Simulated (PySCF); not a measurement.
HCl₃HfO, charge -2, singlet, at a GFN2-xTB geometry of the parent state (such geometries of metal compounds can be far from the true shape) (the multiplicity is a formal guess) (core potentials on Hf) (in this run its highest filled SCF level lies above zero, so its values depend strongly on the basis, on diffuse functions most of all); DF-SVWN5/def2-SV(P) (PySCF).

Here is a job for PySCF.
```python
from pyscf import gto, scf, dft

mol = gto.Mole()
mol.atom = '''
    Hf   -0.137284    0.098940    0.029640
    Cl    1.936572    0.720506   -0.744150
    Cl    0.442319   -0.229020    2.229455
    Cl   -0.797900   -1.351164   -1.667728
    O    -1.819359    0.899210    0.155111
    H    -2.437542    0.297175   -0.273769
'''
mol.basis = 'def2-sv(p)'
mol.ecp = {'Hf': 'def2-sv(p)'}
mol.charge = -2
mol.spin = 0
mol.verbose = 4
mol.build()

mf = dft.RKS(mol)
mf.xc = 'lda,vwn'
mf = mf.density_fit(auxbasis='def2-universal-jkfit')
mf.kernel()
```

Q: Write the output that PySCF gives for this input, abridged.

A: 
```
PySCF version 2.14.0

[INPUT] verbose = 4
[INPUT] num. atoms = 6
[INPUT] num. electrons = 74
[INPUT] charge = -2
[INPUT] spin (= nelec alpha-beta = 2S) = 0
[INPUT] symmetry False subgroup None
[INPUT] Mole.unit = angstrom
[INPUT] Symbol           X                Y                Z      unit          X                Y                Z       unit  Magmom
[INPUT]  1 Hf    -0.137284000000   0.098940000000   0.029640000000 AA   -0.259429161285   0.186969502764   0.056011482332 Bohr   0.0
[INPUT]  2 Cl     1.936572000000   0.720506000000  -0.744150000000 AA    3.659590700501   1.361559011106  -1.406239695595 Bohr   0.0
[INPUT]  3 Cl     0.442319000000  -0.229020000000   2.229455000000 AA    0.835861769691  -0.432785077048   4.213059357042 Bohr   0.0
[INPUT]  4 Cl    -0.797900000000  -1.351164000000  -1.667728000000 AA   -1.507812474790  -2.553329909372  -3.151549170269 Bohr   0.0
[INPUT]  5 O     -1.819359000000   0.899210000000   0.155111000000 AA   -3.438090232263   1.699260628470   0.293117308907 Bohr   0.0
[INPUT]  6 H     -2.437542000000   0.297175000000  -0.273769000000 AA   -4.606286797125   0.561579361068  -0.517348431396 Bohr   0.0

nuclear repulsion = 369.668871368567
number of shells = 43
number of NR pGTOs = 186
number of NR cGTOs = 95
basis = def2-sv(p)
ecp = {'Hf': 'def2-sv(p)'}

******** <class 'pyscf.df.df_jk.DFRKS'> ********
method = DFRKS
initial guess = minao
damping factor = 0
level_shift factor = 0
DIIS = <class 'pyscf.scf.diis.CDIIS'>
diis_start_cycle = 1
diis_space = 8
diis_damp = 0
SCF conv_tol = 1e-09
SCF conv_tol_grad = None
SCF max_cycles = 50
direct_scf = False
XC library pyscf.dft.libxc version 7.1.2
    S. Lehtola, C. Steigemann, M. J. T. Oliveira, and M. A. L. Marques,  SoftwareX 7, 1–5 (2018)
XC functionals = lda,vwn
    P. A. M. Dirac,  Math. Proc. Cambridge Philos. Soc. 26, 376 (1930)
    F. Bloch,  Z. Phys. 57, 545 (1929)
    S. H. Vosko, L. Wilk, and M. Nusair,  Can. J. Phys. 58, 1200 (1980)
radial grids:
    Treutler-Ahlrichs [JCP 102, 346 (1995); DOI:10.1063/1.469408] (M4) radial grids

becke partition: Becke, JCP 88, 2547 (1988); DOI:10.1063/1.454033
pruning grids: <function nwchem_prune>
grids dens level: 3
symmetrized grids: False
atomic radii adjust function: <function treutler_atomic_radii_adjust>
small_rho_cutoff = 0
Set gradient conv threshold to 3.16228e-05
Initial guess from minao.
tot grids = 104328
init E= -1486.73144559429
  HOMO = -0.382352064045524  LUMO = -0.362433025746686  gap/eV = 0.54202
cycle= 1 E= -1497.74439327664  delta_E=  -11  |g|= 2.01  |ddm|= 7.76
  HOMO = 0.361089622002805  LUMO = 0.398748492770711  gap/eV = 1.02475
cycle= 2 E= -1489.94307960192  delta_E=  7.8  |g|= 4.31  |ddm|= 18.8
  HOMO = 0.163216936230686  LUMO = 0.249301601546074  gap/eV = 2.34248
cycle= 3 E= -1497.55916850834  delta_E= -7.62  |g|= 2.16  |ddm|= 18.3
  HOMO = 0.224680980371374  LUMO = 0.272802734147579  gap/eV = 1.30946
cycle= 4 E= -1498.91500777701  delta_E= -1.36  |g|= 0.442  |ddm|=  5.4
  HOMO = 0.204185030779588  LUMO = 0.254140952684791  gap/eV = 1.35937
cycle= 5 E= -1498.90243919644  delta_E= 0.0126  |g|= 0.463  |ddm|= 3.51
  HOMO = 0.227247701272143  LUMO = 0.268430270717996  gap/eV = 1.12063
cycle= 6 E= -1498.98005003381  delta_E= -0.0776  |g|= 0.17  |ddm|= 2.21
  HOMO = 0.233141860118028  LUMO = 0.275044828348342  gap/eV = 1.14024
cycle= 7 E= -1498.99028605889  delta_E= -0.0102  |g|= 0.0437  |ddm|= 1.07
  HOMO = 0.231715427152596  LUMO = 0.273742330579744  gap/eV = 1.14361
cycle= 8 E= -1498.99097340617  delta_E= -0.000687  |g|= 0.017  |ddm|= 0.249
  HOMO = 0.230961226794996  LUMO = 0.273185652028627  gap/eV = 1.14899
cycle= 9 E= -1498.991077584  delta_E= -0.000104  |g|= 0.00573  |ddm|= 0.0972
  HOMO = 0.230801144564514  LUMO = 0.273044593654509  gap/eV = 1.14950
cycle= 10 E= -1498.99108795507  delta_E= -1.04e-05  |g|= 0.00271  |ddm|= 0.0228
  HOMO = 0.230793033392137  LUMO = 0.273008568989517  gap/eV = 1.14874
cycle= 11 E= -1498.99108968443  delta_E= -1.73e-06  |g|= 0.00104  |ddm|= 0.0187
  HOMO = 0.230749040973846  LUMO = 0.272970557969376  gap/eV = 1.14891
cycle= 12 E= -1498.99109030711  delta_E= -6.23e-07  |g|= 0.00028  |ddm|= 0.009
  HOMO = 0.230751203642917  LUMO = 0.272972245664051  gap/eV = 1.14889
cycle= 13 E= -1498.99109033328  delta_E= -2.62e-08  |g|= 7.32e-05  |ddm|= 0.00121
  HOMO = 0.230752152235816  LUMO = 0.27297439880068  gap/eV = 1.14893
cycle= 14 E= -1498.99109033499  delta_E= -1.7e-09  |g|= 2.99e-05  |ddm|= 0.000541
  HOMO = 0.230752008658179  LUMO = 0.272974118517398  gap/eV = 1.14892
cycle= 15 E= -1498.99109033544  delta_E= -4.56e-10  |g|= 6.58e-06  |ddm|= 0.000209
  HOMO = 0.230753093150491  LUMO = 0.272974728029454  gap/eV = 1.14891
Extra cycle  E= -1498.99109033536  delta_E= 7.69e-11  |g|= 1.51e-05  |ddm|= 0.000138
converged SCF energy = -1498.99109033536
```
